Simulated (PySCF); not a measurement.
C₃H₁₀AlN, SMILES C(C)[N](C)[AlH2].

Coordinates come from a B3LYP-D3(BJ)/def2-SVP optimisation. Other conformers were not sampled.

Two levels are set side by side: TDDFT-PBE/def2-SVPD (PySCF) and TDDFT-CAM-B3LYP/def2-SVPD (PySCF). Vertical, same geometry. The lowest singlet is HOMO→LUMO 98 % with PBE and HOMO→LUMO 98 % with the other functional; states are paired by order. Differences are taken from unrounded values.

| quantity | TDDFT-CAM-B3LYP | TDDFT-PBE | TDDFT-PBE minus TDDFT-CAM-B3LYP |
|---|---|---|---|
| lowest singlet excitation (eV) | 5.18 | 4.36 | -0.82 |
| lowest triplet excitation (TDA) (eV) | 4.17 | 3.38 | -0.79 |
| first bright state (f over 0.05) (eV) | 5.18 | 4.36 | -0.82 |
| its oscillator strength | 0.14 | 0.14 | 0.00 |

A lower first singlet is the usual sign of a functional without exact exchange. Differences between two approximate levels are no errors against the true value.

Rough cost on one machine, each run with all the roots and properties that it gave: TDDFT-CAM-B3LYP against TDDFT-PBE about 6 times.
